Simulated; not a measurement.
The numbers below are computed, except where a source is named.
Species: the caesium ion Cs2+. Configuration: [Kr] 4d10 5s1 5p5 5d1 (not the ground configuration). Code: a radial shooting solver on a logarithmic mesh with Libxc functionals. Model: scalar-relativistic Kohn-Sham, r2SCAN, spin-polarised, spherical densities, finite nucleus; open shells are filled with parallel spins first (spin-orbit coupling, left out, can overturn this in heavy ions); meta-GGA in the generalised Kohn-Sham scheme; Fermi nuclear charge, rms radius 4.8041 fm.

Radial electron density D(r) = 4 pi r^2 rho(r):

r (bohr)  D(r) (e/bohr)  spin D(r)
0.003418          16.38    0.00604
0.004595          24.74    0.00899
0.006178          35.74     0.0127
0.00824           48.32     0.0165
0.01108           61.05     0.0196
0.0149            69.93     0.0202
0.01987           71.56     0.0182
0.02671           66.59     0.0172
0.03591           62.75     0.0275
0.0479            70.08     0.0553
0.06439           86.98     0.0835
0.08658           92.89     0.0657
0.1164            77.37     0.0217
0.1552            67.22     0.0837
0.2087            77.81      0.208
0.2806            70.53     0.0867
0.3743            38.22     0.0313
0.5032            27.01      0.431
0.6766            31.46      0.310
0.9024            20.66     0.0125
1.213             8.751      0.940
1.631             5.544       1.82
2.193             3.515       1.37
2.925             1.292      0.587
3.933            0.2593      0.168
5.287           0.03282     0.0290
7.052          0.002240    0.00220

D(r) has 4 maxima, at r = 0.0182, 0.0806, 0.230, 0.650 bohr, and minima at 0.0353, 0.152, 0.476 bohr, inside which lie 1.97, 11.17, 28.92 electrons.

Timing: the calculation behind this needed 0.17 s on one thread of Intel Xeon Platinum 8559C. The host was shared with other jobs, which can slow a run.
